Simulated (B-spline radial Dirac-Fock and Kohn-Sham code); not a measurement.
## Th⁶⁷⁺: scattering cross sections and density moments

System: thorium as Th⁶⁷⁺ in the configuration [Ar] 3d5.

Method: configuration-average Dirac-Fock orbitals. Computed with a B-spline atomic structure program.

* Sum of ⟨r⟩: 2.308 bohr
* Sum of ⟨r²⟩: 0.3333 bohr²
* Sum of ⟨1/r⟩: 570.96 per bohr
* Langevin diamagnetic susceptibility: -0.264 × 10⁻⁶ cm³/mol
* Lamb shielding (α²/3)Σ⟨1/r⟩: 10130 ppm

Coherent scattering is the Thomson cross section weighted by f₀², without anomalous dispersion; incoherent scattering is Klein-Nishina weighted by S. The Lamb formula is the non-relativistic shielding expression. Electron correlation is left out. A dash stands where the photon energy is too low for the impulse approximation behind that column.

| hν (keV) | coherent (b) | incoherent (b) | incoherent per electron (b) |
| --- | --- | --- | --- |
| 1 | 351.7 | – | – |
| 2 | 350.9 | – | – |
| 5 | 345.9 | – | – |
| 8.0478 | 336.7 | – | – |
| 20 | 273.3 | – | – |
| 30 | 211.8 | – | – |
| 200 | 16.64 | 7.269 | 0.316 |
| 1000 | 0.9070 | 4.682 | 0.204 |

Incoherent scattering overtakes coherent scattering between 200 and 1000 keV.
